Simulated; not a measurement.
A set of 12 reactions (ligand exchange), with CCSD(T)/CBS values in kJ/mol:

```json
{"reaction": "`[NH2][Sn][SH]` + `[SiH3]N[SiH3]` → `[NH2][Sn][N]([SiH3])[SiH3]` + H₂S", "ΔE": "40.3"}
{"reaction": "`NC(F)([SiH3])[SiH3]` + `[CH3][Al]([F])[SH]` → `[CH3][Al]([F])[S][SiH3]` + `NC(F)[SiH3]`", "ΔE": "-80.3"}
{"reaction": "`C[SiH](S)[SeH]` + `O[SiH3]` → `C[SiH](S)O[SiH3]` + H₂Se", "ΔE": "-55.6"}
{"reaction": "`N[SiH2]C[SiH2]Cl` + HI → `N[SiH2]I` + `C[SiH2]Cl`", "ΔE": "-93.1"}
{"reaction": "`[CH3][Ga]([SiH3])[SH]` + `CNCF` → `CN([SiH3])CF` + `[CH3][GaH][SH]`", "ΔE": "-18.0"}
{"reaction": "`[GeH3][GeH2][SiH2][GeH2][GeH3]` + `C[SeH]` → `C[Se][GeH3]` + `[GeH3][SiH2][GeH2][GeH3]`", "ΔE": "-14.9"}
{"reaction": "`[CH3][InH][C]#N` + `C=C=CO` → `C=C=C[O][InH][CH3]` + `C#N`", "ΔE": "-15.4"}
{"reaction": "`FBB(F)F` + HBr → `FBBr` + `FBF`", "ΔE": "-123.6"}
{"reaction": "`C[SiH](O)BO` + HCl → `C[SiH](O)Cl` + `BO`", "ΔE": "-148.2"}
{"reaction": "`C=C[SiH2][AlH2]` + `N=C[SiH3]` → `[AlH2]/[N]=C\\[SiH3]` + `C=C[SiH3]`", "ΔE": "-83.0"}
{"reaction": "`CBC[SeH]` + `OPO` → `OP(O)[SeH]` + `CBC`", "ΔE": "-49.9"}
{"reaction": "`[GeH3][GeH2][SiH2][GeH2][GeH3]` + `O[SiH](O)O` → `O[SiH](O)[O][GeH3]` + `[GeH3][SiH2][GeH2][GeH3]`", "ΔE": "6.3"}
```

Isolated molecules relaxed with PBE0-D4/def2-TZVP; ΔE leaves out vibrations. CCSD(T)/CBS is the MP2 limit (def2-TZVPP, def2-QZVPP) plus CCSD(T) − MP2 in def2-TZVPP, frozen cores. This one scheme is used for every species. DFT in def2-TZVPP. B3LYP here is the variant with VWN-RPA as its local correlation; programs differ in this. Elements past krypton have def2 core potentials. For Br, Ga, Ge, I, In, Se, Sn outer-core shells are correlated without core-valence functions, which leaves a few kJ/mol of doubt a bond. Scalar relativity is left out up to krypton. Each species was taken in one conformer, which may not be the lowest. Close contacts that the SMILES don't draw, and that count in the energies: Se···B 2.35 Å in `CBC[SeH]`.

Task: Give the mean, mean absolute and largest difference (level minus CCSD(T)/CBS, kJ/mol) for: PBE-D4, B3LYP-D4, ωB97M-V, B2PLYP, PBE, r2SCAN, PBE0, HF/def2-TZVPP, CCSD/def2-TZVPP, HF/def2-QZVPP, MP2/def2-QZVPP, SCS-MP2/def2-QZVPP, HF/CBS(def2), CCSD/CBS(def2). (Best estimate.)

Result: The calculation gave: 
```csv
level,mean,mean absolute,largest
PBE-D4,6.2,7.6,16.3
B3LYP-D4,-0.2,4.9,-11.9
ωB97M-V,0.0,4.6,13.8
B2PLYP,-1.4,5.3,11.7
PBE,6.7,9.3,18.5
r2SCAN,-1.0,4.6,-13.9
PBE0,5.3,8.2,19.8
HF/def2-TZVPP,-6.2,16.8,36.8
CCSD/def2-TZVPP,1.8,4.5,16.0
HF/def2-QZVPP,-7.2,17.6,35.9
MP2/def2-QZVPP,-3.8,5.1,-10.3
SCS-MP2/def2-QZVPP,-4.0,5.4,-11.1
HF/CBS(def2),-7.3,17.7,35.8
CCSD/CBS(def2),-0.1,2.2,6.8
```

The largest T1 diagnostic in the set is 0.016, for `[NH2][Sn][SH]` (customary mark 0.02).

CCSD(T)/CBS is a level of theory with its own doubt, and the functionals carry their triple-zeta basis error, so these figures describe this set and don't rank the functionals.

Wall-clock times of runs on species here (2 to 17 atoms): PBE-D4/def2-TZVPP single point (46 runs), 0.2 to 7 s each on 2 to 6 threads, plus one NVIDIA H100 GPU for 4 of the runs; B3LYP-D4/def2-TZVPP single point (46 runs), 0.25 to 10 s each on 2 to 6 threads, plus one NVIDIA H100 GPU for 4 of the runs; CCSD(T)/def2-QZVPP single point (11 runs), 0.95 to 46 s each on 2 threads, plus one NVIDIA H100 GPU for 3 of the runs; wB97M-V/def2-TZVPP single point (46 runs), 0.7 to 23 s each on 2 to 6 threads, plus one NVIDIA H100 GPU for 4 of the runs; PBE0-D4/def2-TZVP relaxation (46 runs), 0.6 s to 6.5 min each on 2 to 6 threads, plus one NVIDIA H100 GPU for 5 of the runs; PBE0-D4/def2-TZVP vibrational analysis (36 runs), 1.5 s to 5.2 min each on 2 to 4 threads, plus one NVIDIA H100 GPU for 2 of the runs. They ran on various AMD EPYC, Arm Neoverse and Intel Xeon processors (where recorded). Some hosts and some GPUs were shared, so the times are rough. The program was a development build.
